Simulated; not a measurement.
CH$_{9}$AlGeSi, SMILES `[AlH2][CH2][SiH2][GeH3]`. Total charge 0; spin multiplicity 1.

Z-matrix (Å, degrees):
```
C
Si 1 1.856
Al 1 1.982 2 105.9
H 1 1.095 2 111.2 3 -121.9
H 1 1.095 2 110.1 3 118.5
Ge 2 2.388 1 100.0 3 -36.1
H 2 1.487 1 112.3 3 77.6
H 2 1.490 1 117.5 3 -155.6
H 3 1.589 1 120.4 2 135.2
H 3 1.592 1 116.5 2 -60.2
H 6 1.534 2 120.9 1 134.2
H 6 1.594 2 100.6 1 21.0
H 6 1.537 2 116.7 1 -88.5
```

List the harmonic frequencies (cm⁻¹, unscaled) at PBE0-D4/def2-TZVP. (An estimate is asked.)

The program gave: 83, 90, 157, 215, 332, 355, 397, 420, 470, 501, 570, 591, 637, 713, 737, 749, 794, 844, 856, 924, 938, 962, 972, 1377, 1885, 1904, 1914, 2150, 2168, 2201, 2225, 3057, 3118.

Is this a minimum?

Yes, all 33 modes are real.

Give the ideal-gas thermochemistry at 298.15 K and 1 bar (rigid rotor, harmonic oscillator; point group C1, symmetry number 1).

Zero-point energy 211.2 kJ/mol; H(298) − E = 236.0 kJ/mol; entropy 376.7 J/(mol·K), of which translation 171.2, rotation 117.9, vibration 87.6; G(298) − E = 123.7 kJ/mol. Modes under 100 cm⁻¹ are hindered rotations or soft bends, so the harmonic entropy is rough.

Rotational constants (cm⁻¹)?

0.1094, 0.05959, 0.04172.

Wall-clock times of runs on this molecule (13 atoms): PBE0-D4/def2-TZVP relaxation, 2.1 min; PBE0-D4/def2-TZVP vibrational analysis, 3.5 min. They ran on 4 threads of Arm Neoverse V2. The hosts were shared with other jobs. The program was a development build.
